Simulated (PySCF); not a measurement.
# How the electrostatic solvation energy scales with the dielectric constant

System: B$_{2}$F$_{3}$, charge +1, singlet, at a GFN2-xTB geometry (a state made from the parent by changing its charge). Level: PySCF with PBE0/6-31G*. Sums are taken with unrounded values, so a last digit can differ.

IEF-PCM at a fixed geometry gives E(solvent) - E(gas) = -64.54 kcal/mol in water (ε = 78.3553). Other solvents: methanol (ε = 32.613), toluene (ε = 2.3741), n-hexane (ε = 1.8819).

Question: Estimate the other solvents by scaling with f(ε) = 1 - 1/ε (Born, for a charge).

Answer: f = 0.9872 for water; each estimate is -64.54 × f(ε)/0.9872.
| solvent | f(ε) | estimate (kcal/mol) | IEF-PCM run (kcal/mol) |
|---|---|---|---|
| methanol | 0.9693 | -63.37 | -63.31 |
| toluene | 0.5788 | -37.84 | -37.14 |
| n-hexane | 0.4686 | -30.64 | -29.95 |
A sphere with this energy has the Born radius q²f/(2|ΔE|) = 2.54 Å. Cavity and dispersion terms are in neither column.
